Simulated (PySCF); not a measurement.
# Assignment exercise: C3H10OSi3

Molfile (atoms numbered from 1):
```
C3H10OSi3
     RDKit          3D

 17 16  0  0  0  0  0  0  0  0999 V2000
   -1.0753   -1.9253    1.3213 C   0  0  0  0  0  0  0  0  0  0  0  0
   -0.5670   -1.1391    0.3725 C   0  0  0  0  0  0  0  0  0  0  0  0
   -0.5315   -1.5848   -1.0102 C   0  0  0  0  0  0  0  0  0  0  0  0
   -0.0794   -0.9000   -1.8997 O   0  0  0  0  0  0  0  0  0  0  0  0
    0.1715    0.6054    0.5594 Si  0  0  0  0  0  4  0  0  0  0  0  0
    2.4231    0.4736   -0.0015 Si  0  0  0  0  0  4  0  0  0  0  0  0
   -1.1943    2.0742   -0.6147 Si  0  0  0  0  0  4  0  0  0  0  0  0
   -1.1102   -1.6132    2.3515 H   0  0  0  0  0  0  0  0  0  0  0  0
   -1.4724   -2.9078    1.1046 H   0  0  0  0  0  0  0  0  0  0  0  0
   -0.9415   -2.5921   -1.2214 H   0  0  0  0  0  0  0  0  0  0  0  0
    0.0233    0.8284    2.0204 H   0  0  0  0  0  0  0  0  0  0  0  0
    3.1171    1.6983    0.4123 H   0  0  0  0  0  0  0  0  0  0  0  0
    2.6449    0.3157   -1.4362 H   0  0  0  0  0  0  0  0  0  0  0  0
    3.1202   -0.6349    0.6643 H   0  0  0  0  0  0  0  0  0  0  0  0
   -0.8622    3.4594   -0.2631 H   0  0  0  0  0  0  0  0  0  0  0  0
   -2.6205    1.9047   -0.3067 H   0  0  0  0  0  0  0  0  0  0  0  0
   -1.0528    1.9494   -2.0626 H   0  0  0  0  0  0  0  0  0  0  0  0
  1  2  2  0
  2  3  1  0
  3  4  2  0
  2  5  1  0
  5  6  1  0
  5  7  1  0
  1  8  1  0
  1  9  1  0
  3 10  1  0
  5 11  1  0
  6 12  1  0
  6 13  1  0
  6 14  1  0
  7 15  1  0
  7 16  1  0
  7 17  1  0
M  END
```

Equivalent nuclei averaged, no solvent model, relativity neglected, a single conformation. Shielding tensors at PBE0/pcSseg-1 (GIAO); geometry: GFN2-xTB; PySCF.

δ = σ(ref) − σ, references computed at the same level: 13C, 1H vs TMS.

Q: Assign these signals to the numbered atoms. 13C{1H} NMR (computed): δ 203.7 (CH), 159.3 (C), 154.4 (CH2).

A: 
| δ (ppm) | atoms | environment | reason |
| --- | --- | --- | --- |
| 203.7 | C3 | aldehyde carbonyl carbon | low-lying n→π* states of the double bond to the heteroatom give a large paramagnetic term (-264 ppm) |
| 159.3 | C2 | α carbon of a C=C–C=O unit | an sp2 carbon of a C=C bond |
| 154.4 | C1 | β carbon of a C=C–C=O unit | conjugation with the carbonyl draws π density from the β position |

Q: Assign these signals to the numbered atoms. 1H NMR (300 MHz, computed): δ 9.78 (s, 1H), 7.40 (br s, 1H), 6.96 (br s, 1H), 4.01 (sept, 1H), 3.60 (d, 6H).

A: 
9.78 → H10, hydrogen on an aldehyde carbonyl carbon: the formyl region, downfield of aromatic protons
7.40 → H8, hydrogen on a β carbon of a C=C–C=O unit: attached to an sp2 carbon and in the plane of the double bond
6.96 → H9, hydrogen on a β carbon of a C=C–C=O unit
4.01 → H11, hydrogen on a silicon bonded to C, 2 Si
3.60 → H12/H13/H14/H15/H16/H17, hydrogen on a silicon bonded to Si

Shifts are as computed. Against solution values, carbons near 30 ppm lie about +3 ppm off and those near 130 ppm about +5 ppm. Of 1211 compounds with measured shifts, 218 miss one by over three times the rms of a fit or turn the order of signals round; such compounds aren't used in these exercises. Multiplicities follow the n + 1 count of equivalent neighbours, as no J values were calculated; m marks all less simple cases, F and P coupling included.

The PBE0/pcSseg-1 NMR shielding run behind this (17 atoms in its input) took 1.8 min of wall time on one thread of Intel Xeon at 2.5 GHz, with a peak memory of 0.85 GiB. The host was shared with other jobs.
